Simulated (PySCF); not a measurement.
Method: PySCF with TPSSh-D3(BJ)/def2-TZVP // r2SCAN-D4/def2-SVP. Isolated molecules, 0 K electronic values unless said otherwise. One relaxed conformer stands for a flexible species; it need not be the lowest. 

Reference species: [Hf(F)(OCH3)3] (neutral, multiplicity 1).

```yaml
charge on the central atom (Mulliken): 1.55 e
HOMO: -7.02 eV
HOMO–LUMO gap: 6.82 eV
LUMO: -0.20 eV
```

After one change: the charge on the central atom (Mulliken) increases by 0.05 e; the HOMO falls by 0.54 eV; the HOMO–LUMO gap goes up by 0.30 eV; the LUMO falls by 0.24 eV.

**Question.** What was changed between the two runs? The new species is one of these.
A. [Hf(F)3(OCH3)]
B. [Hf(F)2(OCH3)2]
C. [Hf(F)4]

**Answer.** B, [Hf(F)2(OCH3)2]
